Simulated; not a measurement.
Reaction (cleavage of the B–Al bond): `[CH3][Al]([Cl])[BH]S` + `O[SiH2]F` → `F[SiH2]OBS` + `[CH3][AlH][Cl]`

Isolated molecules relaxed with PBE0-D4/def2-TZVP; ΔE leaves out vibrations. CCSD(T)/CBS adds triple-zeta CCSD(T) − MP2 to the extrapolated MP2 energy (def2 sets, frozen cores). DFT in def2-TZVPP. Each species was taken in one conformer, which may not be the lowest.

`[CH3][Al]([Cl])[BH]S`:

```xyz
10

C    -0.861    0.782   -1.186
Al    0.700    0.643   -0.029
Cl    2.072    2.250   -0.072
B     1.039   -0.982    1.287
S    -0.215   -2.193    1.561
H    -0.699    1.494   -1.998
H    -1.138   -0.181   -1.626
H    -1.728    1.134   -0.616
H     2.026   -1.206    1.922
H    -1.195   -1.741    0.755
```

`O[SiH2]F`:

Z-matrix (Å, degrees):
```
Si
F 1 1.596
O 1 1.630 2 111.0
H 1 1.482 2 106.0 3 121.4
H 1 1.474 2 108.2 3 -116.3
H 3 0.958 1 119.1 2 71.8
```

`F[SiH2]OBS`:

Z-matrix (Å, degrees):
```
Si
O 1 1.624
F 1 1.598 2 110.2
H 1 1.475 2 108.7 3 117.8
H 1 1.475 2 108.7 3 -117.8
B 2 1.353 1 147.3 3 0.2
S 6 1.800 2 125.3 1 0.0
H 6 1.195 2 119.1 1 180.0
H 7 1.345 6 98.3 2 -0.0
```

`[CH3][AlH][Cl]`:

Z-matrix (Å, degrees):
```
C
Al 1 1.938
H 1 1.091 2 112.6
H 1 1.095 2 110.5 3 121.1
H 1 1.095 2 110.6 3 -121.2
Cl 2 2.105 1 119.4 3 0.3
H 2 1.579 1 124.6 3 -179.6
```

CCSD(T)/CBS gives -1.34 eV.

(1) Another level gave -1.38 eV. Which?
A. PBE0-D4/def2-TZVPP
B. B2PLYP/def2-TZVPP
C. PBE-D4/def2-TZVPP
D. CCSD/def2-TZVPP

Largest T1 diagnostic among the species: 0.013.

Results:

(1) D. CCSD/def2-TZVPP -1.38, PBE0-D4 -1.30, PBE-D4 -1.25, B2PLYP -1.42 eV.

In def2-TZVPP, CCSD(T) changes the Hartree–Fock value by +0.26 eV (the triples alone add +0.03 eV) and MP2 changes it by +0.21 eV. From PBE to PBE0 (25 % exact exchange), in def2-TZVPP and without D4, ΔE moves by −0.05 eV.

CCSD(T)/CBS has its own doubt, a few kJ/mol and more with outer-core shells, so smaller differences from it don't rank the levels.

Wall times of runs on species here (6 to 10 atoms): PBE-D4/def2-TZVPP single point (4 runs), 1.5 to 4.4 s each; PBE0-D4/def2-TZVPP single point (4 runs), 1.4 to 6.5 s each; PBE0-D4/def2-TZVP vibrational analysis (3 runs), 38 s to 4.2 min each; CCSD(T)/def2-TZVPP single point (4 runs), 16 s to 3.4 min each; PBE0-D4/def2-TZVP relaxation (4 runs), 8 s to 3 min each. They ran on 2 to 4 threads of Arm Neoverse N1 or Arm Neoverse V1 (where recorded). Some hosts were shared with other jobs. The program was a development build.
